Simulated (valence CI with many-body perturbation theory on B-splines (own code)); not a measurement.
Results of a calculation; reference values are marked as such.
## Energy levels of Fr72+

Level of theory: relativistic CI+MBPT: five valence electrons over a frozen Dirac-Fock core [Ne], radial functions for each j: 9 s, 9 p, 8 d, 6 f, 3 g, 1 h, with the one-electron correlation potential Σ1 (screened to all orders), the two-electron term Σ2, the three-electron term Σ3, Breit, model QED; selected single and double excitations, second order for the rest, scaled by the run's own slope (own B-spline code, finite nucleus).

No measured spectrum was set against this ion. As an estimate, large intervals hold to a few tenths of a per cent, small ones and those within an open d or f shell to about a per cent. Among the levels kept, up to 1200 cm⁻¹ of a level comes from second order outside the variational space, and about a tenth of that is noise between levels of different J, which matters for small intervals.

Levels 1 to 32 of 32, with energies above the lowest level, (3s^2 3p1/2^2 3p3/2) J=3/2. "Leading %" is the weight of the configuration and term that name the level; weights of strongly mixed levels are sums over their largest components and can fall short, so below about 35 % the name and the second component can differ from the true leading terms, or belong to a minority configuration. In the jj column 3d3/2^4 stands for four electrons in 3d with j = 3/2.

```tsv
No.	Configuration	Term	J	E (eV)	Leading %	Leading jj	Second component
1	3s2.3p3	2P°	3/2	0.0	49	3s^2 3p1/2^2 3p3/2 (100 %)	27 % 3s2.3p3 2D°
2	3s2.3p2.3d	2D	3/2	283.2	43	3s^2 3p1/2^2 3d3/2 (100 %)	33 % 3s2.3p2.3d 4F
3	3s2.3p2.3d	2D	5/2	472.4	35	3s^2 3p1/2^2 3d5/2 (99 %)	19 % 3s2.3p2.3d 4D
4	3s2.3p3	4S°	3/2	765.2	55	3s^2 3p1/2 3p3/2^2 (100 %)	44 % 3s2.3p3 2D°
5	3s2.3p3	2D°	5/2	779.0	99	3s^2 3p1/2 3p3/2^2 (99 %)	
6	3s2.3p3	2P°	1/2	798.2	99	3s^2 3p1/2 3p3/2^2 (99 %)	
7	3s.3p4	4P	5/2	993.5	65	3s 3p1/2^2 3p3/2^2 (94 %)	29 % 3s.3p4 2D
8	3s.3p4	2P	3/2	1026.0	30	3s 3p1/2^2 3p3/2^2 (57 %)	20 % 3s.3p4 2D
9	3s.3p4	2S	1/2	1031.7	52	3s 3p1/2^2 3p3/2^2 (80 %)	20 % 3s.3p4 4P
10	3s2.3p2.3d	4F	5/2	1044.3	47	3s^2 3p1/2 3p3/2 3d3/2 (98 %)	43 % 3s2.3p2.3d 2F
11	3s2.3p2.3d	4D	1/2	1049.0	78	3s^2 3p1/2 3p3/2 3d3/2 (97 %)	14 % 3s2.3p2.3d 2P
12	3s2.3p2.3d	4F	3/2	1050.3	28	3s^2 3p1/2 3p3/2 3d3/2 (87 %)	27 % 3s2.3p2.3d 4D
13	3s2.3p2.3d	2G	7/2	1059.0	56	3s^2 3p1/2 3p3/2 3d3/2 (99 %)	25 % 3s2.3p2.3d 2F
14	3s2.3p2.3d	2D	5/2	1097.1	37	3s^2 3p1/2 3p3/2 3d3/2 (95 %)	25 % 3s2.3p2.3d 2F
15	3s2.3p2.3d	2P	1/2	1112.3	34	3s^2 3p1/2 3p3/2 3d3/2 (84 %)	28 % 3s2.3p2.3d 4P
16	3s2.3p2.3d	2D	3/2	1115.3	25	3s^2 3p1/2 3p3/2 3d3/2 (71 %)	20 % 3s2.3p2.3d 4P
17	3s2.3p2.3d	4D	7/2	1216.5	48	3s^2 3p1/2 3p3/2 3d5/2 (100 %)	37 % 3s2.3p2.3d 4F
18	3s2.3p2.3d	2G	9/2	1231.9	64	3s^2 3p1/2 3p3/2 3d5/2 (100 %)	35 % 3s2.3p2.3d 4F
19	3s2.3p2.3d	2P	3/2	1233.3	47	3s^2 3p1/2 3p3/2 3d5/2 (98 %)	23 % 3s2.3p2.3d 4P
20	3s2.3p2.3d	2F	5/2	1237.5	40	3s^2 3p1/2 3p3/2 3d5/2 (99 %)	23 % 3s2.3p2.3d 2D
21	3s2.3p2.3d	2D	5/2	1258.7	40	3s^2 3p1/2 3p3/2 3d5/2 (97 %)	38 % 3s2.3p2.3d 4P
22	3s2.3p2.3d	2F	7/2	1262.3	67	3s^2 3p1/2 3p3/2 3d5/2 (99 %)	17 % 3s2.3p2.3d 4F
23	3s.3p3.3d	4D°	5/2	1272.4	29	3s 3p1/2^2 3p3/2 3d3/2 (97 %)	17 % 3s.3p3.3d 6D°
24	3s2.3p2.3d	2D	3/2	1273.2	60	3s^2 3p1/2 3p3/2 3d5/2 (99 %)	23 % 3s2.3p2.3d 2P
25	3s.3p3.3d	4D°	3/2	1274.7	28	3s 3p1/2^2 3p3/2 3d3/2 (97 %)	20 % 3s.3p3.3d 6D°
26	3s2.3p2.3d	2P	1/2	1277.2	55	3s^2 3p1/2 3p3/2 3d5/2 (98 %)	38 % 3s2.3p2.3d 2S
27	3s.3p3.3d	4P°	1/2	1278.1	47	3s 3p1/2^2 3p3/2 3d3/2 (98 %)	25 % 3s.3p3.3d 6D°
28	3s.3p3.3d	2F°	7/2	1286.2	25	3s 3p1/2^2 3p3/2 3d3/2 (97 %)	22 % 3s.3p3.3d 4F°
29	3s.3p3.3d	2D°	3/2	1307.1	20	3s 3p1/2^2 3p3/2 3d3/2 (83 %)	12 % 3s.3p3.3d 4D°
30	3s2.3p.3d2	4G°	5/2	1316.6	19	3s 3p1/2^2 3p3/2 3d3/2 (62 %)	18 % 3s.3p3.3d 2F°
31	3s.3p3.3d	4D°	1/2	1324.5	40	3s 3p1/2^2 3p3/2 3d3/2 (84 %)	26 % 3s.3p3.3d 2P°
32	3s2.3p.3d2	4G°	5/2	1349.0	32	3s^2 3p1/2 3d3/2^2 (61 %)	22 % 3s2.3p.3d2 2F°
```

The ionisation energy to 3s2.3p2 3P_0 of the next ion comes out as 8954.9 eV (NIST: 8950 ± 70 eV (theoretical)). All 32 levels together are meant to be complete up to 1377.5 eV.

The run behind this took 37 s (wall time) on one thread of Arm Neoverse V1. The host was shared, so the time is rough.
